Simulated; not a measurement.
def2 core potentials replace the inner electrons of In.

Species: In23P23H52 rod of 10 cages (charge 0, multiplicity 1).

Computed with PBE-D3(BJ)/def2-SVP. No frequencies were computed at this level.

Input:
```yaml
crystal:
  periodic: [false, false, false]
  atoms:
    - { symbol: In, position_ang: [2.186817, -0.721652, -0.693766] }
    - { symbol: P, position_ang: [0.698777, -2.213193, 0.791237] }
    - { symbol: P, position_ang: [0.697779, 0.740227, -2.174663] }
    - { symbol: P, position_ang: [3.689986, 0.731041, 0.800899] }
    - { symbol: In, position_ang: [-0.7263, -3.674488, -0.70622] }
    - { symbol: In, position_ang: [-0.718733, -0.714696, -3.656951] }
    - { symbol: In, position_ang: [-0.753317, -0.745598, 2.255089] }
    - { symbol: In, position_ang: [-0.732947, 2.176581, -0.705145] }
    - { symbol: In, position_ang: [2.201738, 2.189595, -3.689024] }
    - { symbol: In, position_ang: [2.187879, 2.167924, 2.275669] }
    - { symbol: In, position_ang: [5.126537, 2.210537, -0.700308] }
    - { symbol: P, position_ang: [-2.171837, -2.183121, -2.146105] }
    - { symbol: P, position_ang: [-2.177589, 0.748364, 0.753494] }
    - { symbol: P, position_ang: [0.768394, 0.720183, 3.713357] }
    - { symbol: P, position_ang: [0.777046, 3.692393, 0.747434] }
    - { symbol: P, position_ang: [3.683753, 3.664488, -2.176002] }
    - { symbol: In, position_ang: [-3.670967, -0.757764, -0.690239] }
    - { symbol: In, position_ang: [2.181057, 5.150107, -0.688637] }
    - { symbol: P, position_ang: [-2.227476, -5.108065, 0.816599] }
    - { symbol: P, position_ang: [-2.200244, -2.174104, 3.724608] }
    - { symbol: P, position_ang: [3.658052, 3.695023, 3.700551] }
    - { symbol: P, position_ang: [6.618385, 3.671002, 0.759762] }
    - { symbol: In, position_ang: [-3.655995, -3.64186, -3.652296] }
    - { symbol: In, position_ang: [-3.672489, -3.690834, 2.199863] }
    - { symbol: In, position_ang: [5.122078, 5.171079, -3.617488] }
    - { symbol: In, position_ang: [5.149524, 5.114993, 2.230349] }
    - { symbol: P, position_ang: [-5.159457, -2.177471, 0.755149] }
    - { symbol: P, position_ang: [3.681056, 6.640513, 0.771603] }
    - { symbol: In, position_ang: [-3.666018, -6.631015, -0.707052] }
    - { symbol: In, position_ang: [8.096176, 5.131957, -0.690127] }
    - { symbol: P, position_ang: [-5.167109, -5.121868, -2.137566] }
    - { symbol: P, position_ang: [6.611564, 6.587685, -2.175699] }
    - { symbol: In, position_ang: [-6.599224, -3.699587, -0.695432] }
    - { symbol: In, position_ang: [5.166942, 8.095621, -0.690239] }
    - { symbol: P, position_ang: [-5.13401, -5.12019, 3.718004] }
    - { symbol: P, position_ang: [6.611776, 6.616833, 3.72108] }
    - { symbol: P, position_ang: [-5.132699, -8.054351, 0.772252] }
    - { symbol: P, position_ang: [9.493291, 6.616763, 0.740781] }
    - { symbol: In, position_ang: [-6.60257, -6.61067, -3.637125] }
    - { symbol: In, position_ang: [-6.605666, -6.580264, 2.225357] }
    - { symbol: In, position_ang: [8.054522, 8.081722, 2.262161] }
    - { symbol: P, position_ang: [-8.091948, -5.101368, 0.759374] }
    - { symbol: P, position_ang: [6.606886, 9.529393, 0.775564] }
    - { symbol: In, position_ang: [-6.62203, -9.544514, -0.709415] }
    - { symbol: P, position_ang: [-8.066902, -8.059682, -2.176326] }
    - { symbol: In, position_ang: [-9.542721, -6.586246, -0.715684] }
    - { symbol: H, position_ang: [3.218837, -1.724012, -1.721157] }
    - { symbol: H, position_ang: [1.596401, -3.013961, 1.599719] }
    - { symbol: H, position_ang: [4.495366, -0.071133, 1.617728] }
    - { symbol: H, position_ang: [0.273165, -4.697306, -1.696713] }
    - { symbol: H, position_ang: [0.288408, -1.773113, -4.639046] }
    - { symbol: H, position_ang: [-1.73114, 0.278154, -4.653147] }
    - { symbol: H, position_ang: [-1.752281, 3.219936, -1.771121] }
    - { symbol: H, position_ang: [3.220961, 1.167284, -4.648937] }
    - { symbol: H, position_ang: [1.156814, 3.241479, -4.653667] }
    - { symbol: H, position_ang: [6.164901, 1.207041, -1.7045] }
    - { symbol: H, position_ang: [-2.999314, 1.549805, 1.597536] }
    - { symbol: H, position_ang: [-0.086563, 1.583238, 4.517393] }
    - { symbol: H, position_ang: [1.547913, -0.067308, 4.565711] }
    - { symbol: H, position_ang: [-0.05683, 4.514354, 1.597475] }
    - { symbol: H, position_ang: [-4.721065, 0.314512, -1.690378] }
    - { symbol: H, position_ang: [1.178034, 6.197328, -1.711192] }
    - { symbol: H, position_ang: [-1.38796, -5.95161, 1.549153] }
    - { symbol: H, position_ang: [-3.066685, -1.413085, 4.549803] }
    - { symbol: H, position_ang: [-1.369383, -3.054439, 4.506397] }
    - { symbol: H, position_ang: [2.871208, 4.481443, 4.492341] }
    - { symbol: H, position_ang: [4.484501, 2.860188, 4.535472] }
    - { symbol: H, position_ang: [7.40252, 2.872112, 1.58089] }
    - { symbol: H, position_ang: [-2.674458, -4.692656, -4.638501] }
    - { symbol: H, position_ang: [-4.675231, -2.621293, -4.655505] }
    - { symbol: H, position_ang: [6.151171, 4.100164, -4.627638] }
    - { symbol: H, position_ang: [4.151787, 6.173003, -4.643015] }
    - { symbol: H, position_ang: [-5.934085, -1.372457, 1.615049] }
    - { symbol: H, position_ang: [2.836094, 7.443172, 1.559851] }
    - { symbol: H, position_ang: [-2.680236, -7.630347, -1.685982] }
    - { symbol: H, position_ang: [9.103119, 4.123858, -1.749407] }
    - { symbol: H, position_ang: [7.44167, 7.435571, -2.978002] }
    - { symbol: H, position_ang: [-7.610845, -2.656435, -1.73391] }
    - { symbol: H, position_ang: [4.114517, 9.084548, -1.724896] }
    - { symbol: H, position_ang: [-5.934291, -4.31006, 4.557559] }
    - { symbol: H, position_ang: [-4.293183, -5.948767, 4.527999] }
    - { symbol: H, position_ang: [5.775455, 7.391528, 4.493042] }
    - { symbol: H, position_ang: [7.43837, 5.797801, 4.52998] }
    - { symbol: H, position_ang: [-4.258329, -8.904002, 1.578923] }
    - { symbol: H, position_ang: [10.383172, 5.747174, 1.585963] }
    - { symbol: H, position_ang: [10.363054, 7.422405, -0.084107] }
    - { symbol: H, position_ang: [-5.563309, -7.605697, -4.639585] }
    - { symbol: H, position_ang: [-7.61627, -5.576362, -4.67917] }
    - { symbol: H, position_ang: [-7.616398, -7.613733, 3.297075] }
    - { symbol: H, position_ang: [9.069807, 9.087446, 3.274323] }
    - { symbol: H, position_ang: [-8.892869, -4.309446, 1.596435] }
    - { symbol: H, position_ang: [5.782352, 10.40702, 1.579413] }
    - { symbol: H, position_ang: [7.434686, 10.369959, -0.072396] }
    - { symbol: H, position_ang: [-5.602704, -10.598538, -1.721911] }
    - { symbol: H, position_ang: [-7.673435, -10.568103, 0.353784] }
    - { symbol: H, position_ang: [-8.87362, -8.866997, -2.999782] }
    - { symbol: H, position_ang: [-10.544183, -5.55169, -1.706169] }
    - { symbol: H, position_ang: [-10.546292, -7.630627, 0.342403] }
basis:
  gaussian: { orbitals: def2-svp }
hamiltonian:
  xc: pbe
  dispersion: d3bj
relax:
  max_steps: 150
  f_tol: 0.02
scf:
  lower_state_search: "off"
```

Output:

```
[...]
relax step  10: F+E_penalty+E_count = -333350.44032319 eV  Δ(F+E_penalty+E_count) = -1.452e-3 eV  max|allowed force component| = 1.582e-2 eV/Å  Δτ_max = 0.0432 Å  (21 SCF iters, accepted)
these checks for a lower state are left out or cut short: stability, starts, cluster_reference, orbital_swaps, neighbouring_geometries, increment
15045 factors; their error is unknown
mean field evaluation 96: about -333343.0160 eV, gradient 5.2e-2 eV
mean field -333342.85154046 eV, -12250.1238462119 hartree, gradient 2.0e-6 eV, S^2 0.000000; 0 other end points of the search recorded, 0 dependent functions left out
reference -333342.85178104 eV, -12250.1238550529 hartree; 440, 440 occupied and 832, 832 virtual orbitals, 15045 factors
relax step  11: F+E_penalty+E_count = -333350.43692491 eV  Δ(F+E_penalty+E_count) = +3.398e-3 eV  max|allowed force component| = 5.988e-2 eV/Å  Δτ_max = 0.1197 Å  (20 SCF iters, rejected (line search))
these checks for a lower state are left out or cut short: stability, starts, cluster_reference, orbital_swaps, neighbouring_geometries, increment
15045 factors; their error is unknown
mean field -333342.85382065 eV, -12250.1239300072 hartree, gradient 1.4e-6 eV, S^2 0.000000; 0 other end points of the search recorded, 0 dependent functions left out
reference -333342.85406135 eV, -12250.1239388528 hartree; 440, 440 occupied and 832, 832 virtual orbitals, 15045 factors
relax step  12: F+E_penalty+E_count = -333350.44152633 eV  Δ(F+E_penalty+E_count) = -1.203e-3 eV  max|allowed force component| = 3.184e-2 eV/Å  Δτ_max = 0.0587 Å  (20 SCF iters, accepted)
these checks for a lower state are left out or cut short: stability, starts, cluster_reference, orbital_swaps, neighbouring_geometries, increment
15045 factors; their error is unknown
mean field -333342.84623974 eV, -12250.1236514141 hartree, gradient 1.5e-6 eV, S^2 0.000000; 0 other end points of the search recorded, 0 dependent functions left out
reference -333342.84648045 eV, -12250.1236602600 hartree; 440, 440 occupied and 832, 832 virtual orbitals, 15045 factors
relax step  13: F+E_penalty+E_count = -333350.43602787 eV  Δ(F+E_penalty+E_count) = +5.498e-3 eV  max|allowed force component| = 6.052e-2 eV/Å  Δτ_max = 0.0973 Å  (21 SCF iters, rejected (line search))
these checks for a lower state are left out or cut short: stability, starts, cluster_reference, orbital_swaps, neighbouring_geometries, increment
15045 factors; their error is unknown
mean field -333342.85616141 eV, -12250.1240160287 hartree, gradient 1.5e-6 eV, S^2 0.000000; 0 other end points of the search recorded, 0 dependent functions left out
reference -333342.85640187 eV, -12250.1240248655 hartree; 440, 440 occupied and 832, 832 virtual orbitals, 15045 factors
relax step  14: F+E_penalty+E_count = -333350.44020353 eV  Δ(F+E_penalty+E_count) = +1.323e-3 eV  max|allowed force component| = 4.276e-2 eV/Å  Δτ_max = 0.0472 Å  (21 SCF iters, rejected (line search))
these checks for a lower state are left out or cut short: stability, starts, cluster_reference, orbital_swaps, neighbouring_geometries, increment
15045 factors; their error is unknown
mean field evaluation 128: about -333342.8571 eV, gradient 1.4e-6 eV
mean field -333342.85709940 eV, -12250.1240504992 hartree, gradient 1.4e-6 eV, S^2 0.000000; 0 other end points of the search recorded, 0 dependent functions left out
reference -333342.85734005 eV, -12250.1240593428 hartree; 440, 440 occupied and 832, 832 virtual orbitals, 15045 factors
relax step  15: F+E_penalty+E_count = -333350.44361347 eV  Δ(F+E_penalty+E_count) = -2.087e-3 eV  max|allowed force component| = 3.829e-3 eV/Å  Δτ_max = 0.0227 Å  (21 SCF iters, accepted)
Total energy: -333350.44385412 eV, -12250.4028585927 hartree
Atom 0 at     2.217620    -0.838995    -0.981057 Å, force    -0.001105     0.001014    -0.001118 eV/Å
Atom 1 at     0.688749    -2.242371     0.585353 Å, force     0.000081     0.000461    -0.000155 eV/Å
Atom 2 at     0.754941     0.757619    -2.266923 Å, force     0.000676    -0.000146    -0.000763 eV/Å
Atom 3 at     3.710923     0.784509     0.588069 Å, force     0.001913    -0.000665     0.001061 eV/Å
Atom 4 at    -0.812331    -3.870079    -0.968436 Å, force     0.000227     0.000408    -0.000720 eV/Å
Atom 5 at    -0.796622    -0.799519    -3.856535 Å, force    -0.000633    -0.000615     0.000464 eV/Å
Atom 6 at    -0.804198    -0.803303     1.993514 Å, force     0.000888     0.001257     0.001909 eV/Å
Atom 7 at    -0.842070     2.219947    -0.981264 Å, force     0.000376    -0.000619    -0.001412 eV/Å
Atom 8 at     2.214550     2.218746    -3.853184 Å, force    -0.000384    -0.000143    -0.000151 eV/Å
Atom 9 at     2.236201     2.241407     1.999263 Å, force     0.001286     0.001729     0.003156 eV/Å
Atom 10 at     5.250776     2.189824    -0.959829 Å, force    -0.001017    -0.000589    -0.001156 eV/Å
Atom 11 at    -2.257007    -2.254648    -2.254032 Å, force     0.000044     0.000430    -0.000948 eV/Å
Atom 12 at    -2.243430     0.690743     0.586599 Å, force    -0.000028     0.000176     0.000243 eV/Å
Atom 13 at     0.749981     0.755260     3.516665 Å, force    -0.000102    -0.001570    -0.002601 eV/Å
Atom 14 at     0.781619     3.715629     0.585130 Å, force     0.000445     0.000723     0.000244 eV/Å
Atom 15 at     3.774218     3.773288    -2.247449 Å, force    -0.000247     0.000758    -0.000275 eV/Å
Atom 16 at    -3.871241    -0.809199    -0.967585 Å, force     0.001065     0.000032    -0.000999 eV/Å
Atom 17 at     2.189785     5.252270    -0.963677 Å, force    -0.000053    -0.001420    -0.001417 eV/Å
Atom 18 at    -2.333779    -5.265670     0.605567 Å, force     0.000362    -0.000041     0.002292 eV/Å
Atom 19 at    -2.278160    -2.279018     3.519204 Å, force    -0.001457    -0.000829    -0.000323 eV/Å
Atom 20 at     3.770851     3.777396     3.545876 Å, force    -0.001796    -0.000078    -0.000680 eV/Å
Atom 21 at     6.717624     3.801936     0.661670 Å, force     0.001295    -0.000961     0.002577 eV/Å
Atom 22 at    -3.825160    -3.818500    -3.794749 Å, force    -0.001172    -0.001421     0.000811 eV/Å
Atom 23 at    -3.856827    -3.855446     2.014914 Å, force     0.001633     0.001211     0.000737 eV/Å
Atom 24 at     5.196579     5.194303    -3.881557 Å, force    -0.000172    -0.000192     0.002033 eV/Å
Atom 25 at     5.298471     5.303303     2.103917 Å, force     0.001466     0.001627     0.002703 eV/Å
Atom 26 at    -5.266305    -2.330753     0.606650 Å, force    -0.000471     0.000589     0.002274 eV/Å
Atom 27 at     3.799466     6.721538     0.658316 Å, force    -0.001089    -0.000120     0.002820 eV/Å
Atom 28 at    -3.893281    -6.927985    -0.847106 Å, force     0.000573     0.000559    -0.000022 eV/Å
Atom 29 at     8.307791     5.233126    -0.778065 Å, force     0.000004    -0.001172    -0.001452 eV/Å
Atom 30 at    -5.267731    -5.263849    -2.162382 Å, force    -0.000346    -0.000858    -0.000958 eV/Å
Atom 31 at     6.680223     6.680929    -2.093679 Å, force     0.000937     0.000300     0.000692 eV/Å
Atom 32 at    -6.930075    -3.887964    -0.846382 Å, force    -0.000236     0.000828     0.000005 eV/Å
Atom 33 at     5.232666     8.310677    -0.780505 Å, force    -0.000600     0.000257    -0.000824 eV/Å
Atom 34 at    -5.278358    -5.277460     3.604972 Å, force    -0.000831    -0.000273     0.002651 eV/Å
Atom 35 at     6.765870     6.771561     3.727975 Å, force    -0.001138    -0.000449     0.003017 eV/Å
Atom 36 at    -5.411440    -8.230828     0.791540 Å, force    -0.000458    -0.000610    -0.000080 eV/Å
Atom 37 at     9.561495     6.829395     1.019264 Å, force     0.003418     0.003097    -0.001364 eV/Å
Atom 38 at    -6.792682    -6.790127    -3.717322 Å, force     0.000133    -0.000071     0.000586 eV/Å
Atom 39 at    -7.001239    -6.995246     2.339708 Å, force     0.001754     0.001555     0.000469 eV/Å
Atom 40 at     8.475249     8.477343     2.696626 Å, force     0.000717     0.001902     0.000380 eV/Å
Atom 41 at    -8.235416    -5.402902     0.793079 Å, force    -0.001429     0.000983     0.000603 eV/Å
Atom 42 at     6.830953     9.563744     1.015631 Å, force     0.003573     0.003829    -0.001360 eV/Å
Atom 43 at    -6.916050    -9.989873    -0.568081 Å, force     0.000949     0.001296     0.001049 eV/Å
Atom 44 at    -8.152150    -8.141144    -1.914485 Å, force    -0.002493    -0.002217    -0.000924 eV/Å
Atom 45 at    -9.998632    -6.897983    -0.571324 Å, force     0.001417     0.000608     0.000825 eV/Å
Atom 46 at     3.438567    -1.815861    -1.740562 Å, force     0.000459    -0.000303    -0.000798 eV/Å
Atom 47 at     1.518117    -2.936466     1.530540 Å, force     0.000217    -0.000463    -0.000325 eV/Å
Atom 48 at     4.542209     0.089046     1.530414 Å, force    -0.001030     0.000475    -0.001546 eV/Å
Atom 49 at     0.402738    -4.847461    -1.739949 Å, force    -0.000418    -0.000741    -0.000354 eV/Å
Atom 50 at     0.397031    -1.830557    -4.598802 Å, force    -0.000319    -0.000003    -0.000716 eV/Å
Atom 51 at    -1.824065     0.390378    -4.609455 Å, force    -0.000049    -0.000225    -0.000660 eV/Å
Atom 52 at    -1.821090     3.439023    -1.741030 Å, force    -0.000119     0.000298    -0.000715 eV/Å
Atom 53 at     3.427513     1.211995    -4.595508 Å, force    -0.000089     0.000547    -0.000442 eV/Å
Atom 54 at     1.207180     3.435727    -4.588304 Å, force     0.000507    -0.000071    -0.000568 eV/Å
Atom 55 at     6.498741     1.244819    -1.713211 Å, force     0.000546     0.000729     0.000110 eV/Å
Atom 56 at    -2.937820     1.519440     1.532202 Å, force     0.000045    -0.000106    -0.000801 eV/Å
Atom 57 at     0.046576     1.589269     4.443533 Å, force    -0.000568     0.000225    -0.000107 eV/Å
Atom 58 at     1.583492     0.056251     4.447417 Å, force    -0.000406    -0.000070    -0.000981 eV/Å
Atom 59 at     0.086300     4.548671     1.525914 Å, force    -0.000300    -0.000264    -0.000525 eV/Å
Atom 60 at    -4.848601     0.405860    -1.739093 Å, force    -0.000826    -0.000312    -0.000291 eV/Å
Atom 61 at     1.246098     6.499279    -1.720215 Å, force     0.000484     0.000771     0.000079 eV/Å
Atom 62 at    -1.500665    -5.946851     1.557029 Å, force    -0.000873     0.000426    -0.001811 eV/Å
Atom 63 at    -2.961181    -1.430974     4.449363 Å, force     0.000756     0.000109    -0.001003 eV/Å
Atom 64 at    -1.428400    -2.963647     4.446583 Å, force     0.000085     0.000555    -0.000758 eV/Å
Atom 65 at     3.043259     4.585612     4.476606 Å, force    -0.000411    -0.001458    -0.001139 eV/Å
Atom 66 at     4.578082     3.050551     4.477909 Å, force    -0.000330    -0.001130     0.000073 eV/Å
Atom 67 at     7.550366     3.095741     1.594160 Å, force    -0.001800     0.001659    -0.001958 eV/Å
Atom 68 at    -2.666906    -4.874436    -4.561103 Å, force     0.000068    -0.000325    -0.000558 eV/Å
Atom 69 at    -4.882999    -2.657456    -4.554320 Å, force    -0.000195     0.000122    -0.000529 eV/Å
Atom 70 at     6.468493     4.235036    -4.576363 Å, force     0.000676     0.000155    -0.000582 eV/Å
Atom 71 at     4.237102     6.464236    -4.579639 Å, force     0.000329     0.000707    -0.000550 eV/Å
Atom 72 at    -5.947118    -1.497818     1.558512 Å, force     0.000515    -0.000731    -0.001775 eV/Å
Atom 73 at     3.091528     7.554397     1.589328 Å, force     0.001579    -0.001091    -0.001844 eV/Å
Atom 74 at    -2.727466    -7.964002    -1.622247 Å, force    -0.000566     0.000436     0.000167 eV/Å
Atom 75 at     9.638832     4.428312    -1.541861 Å, force    -0.000426     0.000562     0.000859 eV/Å
Atom 76 at     7.555637     7.554514    -2.822948 Å, force    -0.000742    -0.000170     0.001264 eV/Å
Atom 77 at    -7.964033    -2.720811    -1.622304 Å, force     0.000357    -0.000544     0.000359 eV/Å
Atom 78 at     4.429444     9.642292    -1.544912 Å, force     0.000417    -0.000490     0.000570 eV/Å
Atom 79 at    -5.865494    -4.345862     4.523155 Å, force     0.000481    -0.001252    -0.001387 eV/Å
Atom 80 at    -4.345140    -5.869817     4.518077 Å, force    -0.001079     0.000438    -0.000895 eV/Å
Atom 81 at     5.922689     7.456744     4.659529 Å, force     0.001436    -0.000900    -0.001496 eV/Å
Atom 82 at     7.449158     5.928855     4.661259 Å, force    -0.000571     0.000571    -0.000551 eV/Å
Atom 83 at    -4.541566    -8.961347     1.668364 Å, force     0.001293    -0.000495     0.000247 eV/Å
Atom 84 at    10.518153     6.078279     1.776361 Å, force    -0.000564    -0.000959     0.000945 eV/Å
Atom 85 at    10.506125     7.647174     0.317905 Å, force    -0.001882    -0.002577     0.001942 eV/Å
Atom 86 at    -5.700417    -7.902083    -4.507890 Å, force    -0.000570    -0.000723     0.000198 eV/Å
Atom 87 at    -7.899180    -5.698713    -4.516519 Å, force    -0.000906    -0.000558     0.000342 eV/Å
Atom 88 at    -7.779893    -7.773444     3.685365 Å, force     0.000220     0.000188     0.000409 eV/Å
Atom 89 at     9.403517     9.406033     3.818933 Å, force     0.000097     0.000001    -0.000338 eV/Å
Atom 90 at    -8.963099    -4.530912     1.670315 Å, force     0.000584    -0.000042    -0.000838 eV/Å
Atom 91 at     6.082971    10.525639     1.769242 Å, force    -0.000749    -0.001080     0.000813 eV/Å
Atom 92 at     7.652518    10.503144     0.311639 Å, force    -0.002969    -0.001919     0.002040 eV/Å
Atom 93 at    -5.785803   -10.877191    -1.560036 Å, force    -0.000163    -0.000001    -0.000495 eV/Å
Atom 94 at    -7.956211   -10.695338     0.649843 Å, force     0.000144    -0.001183     0.001212 eV/Å
Atom 95 at    -8.972543    -8.959919    -2.764868 Å, force     0.000960     0.000717     0.000689 eV/Å
Atom 96 at   -10.876916    -5.761633    -1.564407 Å, force    -0.000095    -0.000093    -0.000419 eV/Å
Atom 97 at   -10.713157    -7.936578     0.642467 Å, force    -0.001216     0.000022     0.001537 eV/Å
Dipole moment:     8.112615     8.110122     6.527604 e Å
Checks for a lower state left out: stability, starts, cluster_reference, orbital_swaps, neighbouring_geometries, increment
```

Cost: very roughly 110 core-minutes.
